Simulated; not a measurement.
Excited configurations of Np III: one electron is placed in a higher orbital outside [Rn] 5f4. The ground configuration is [Rn] 5f5. Calculated with a radial shooting solver on a logarithmic mesh with Libxc functionals: scalar-relativistic Kohn-Sham, PBE, spin-polarised, spherical densities, finite nucleus; open shells are filled with parallel spins first (spin-orbit coupling, left out, can overturn this in heavy ions); Fermi nuclear charge, rms radius 5.7436 fm. Excitation = E - E(ground); binding = E(ion) - E, where the ion is the core of charge +3; n* = 3/sqrt(2 binding) in atomic units, and the quantum defect is n - n*.

outer orbital  excitation (eV)  binding (eV)     n*  quantum defect  eigenvalue (eV)  <r> (bohr)
6d                       2.677        18.854  2.548           3.452          -14.890       2.669
6f                      13.606         7.924  3.931           2.069           -6.376       5.898
7s                       2.107        19.423  2.511           4.489          -16.426       3.391
7p                       7.339        14.191  2.937           4.063          -11.948       4.280
7d                      12.305         9.226  3.643           3.357           -7.793       6.050
7f                      16.227         5.304  4.805           2.195           -4.426       10.05

The Delta-SCF ionisation energy is 21.531 eV (NIST Atomic Spectra Database: 19.7 eV, semi-empirical). Self-interaction in the functional shifts the binding energies and quantum defects, so they are the method's values and not measured ones. Open shells are spherical and high-spin; term and fine-structure splittings are not resolved. Spin-orbit splitting is averaged out at the scalar-relativistic level.

Timing: 8 timed runs behind this took 0.25 to 0.31 s of wall time each (median 0.28 s), on one thread (processor not recorded).
